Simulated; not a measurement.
An input meant for SnHMe2I (C₂H₇ISn) (charge 0, singlet; atoms displaced at random, 0.03 Å in each coordinate).

```yaml
crystal:
  periodic: [false, false, false]
  atoms:
    - {symbol: Sn, position_ang: [-0.250988, -0.412835, 0.531643]}
    - {symbol: H, position_ang: [-0.384873, -0.541054, 2.192169]}
    - {symbol: C, position_ang: [1.780635, -0.606625, -0.242710]}
    - {symbol: H, position_ang: [2.359963, 0.249121, 0.192152]}
    - {symbol: H, position_ang: [1.764117, -0.520587, -1.318063]}
    - {symbol: H, position_ang: [2.198570, -1.534125, 0.122759]}
    - {symbol: C, position_ang: [-1.315436, 1.289962, -0.166680]}
    - {symbol: H, position_ang: [-2.423315, 1.237876, 0.175040]}
    - {symbol: H, position_ang: [-1.299438, 1.256050, -1.296370]}
    - {symbol: H, position_ang: [-0.872773, 2.200506, 0.178865]}
    - {symbol: I, position_ang: [-1.581376, -2.634360, -0.364702]}
basis:
  gaussian: {orbitals: def2-SVPD}
magnetization: {spin_polarized: true, initial_magnetization: 1}
hamiltonian: {xc: {name: PBE0}}
scf: {lower_state_search: off}
output: {forces: true}
```

```sh
$ dft run in.yaml --threads 4 --pin off --events-out ev --progress --plain --max-ram 4787MiB
```

It prints (some lines left out):

```
Error: a molecule whose nuclei and cores have a total charge of 66 cannot have a net charge of 0 together with 1 unpaired electrons
```

Something in this input is off. What?

The number of unpaired electrons doesn't fit the electron count. The program refused the input.

The calculation behind this (11 atoms in its input) lasted 0.05 s of wall time on 4 threads of Intel Xeon at 2.5 GHz. The host was shared, and the program was a development build.
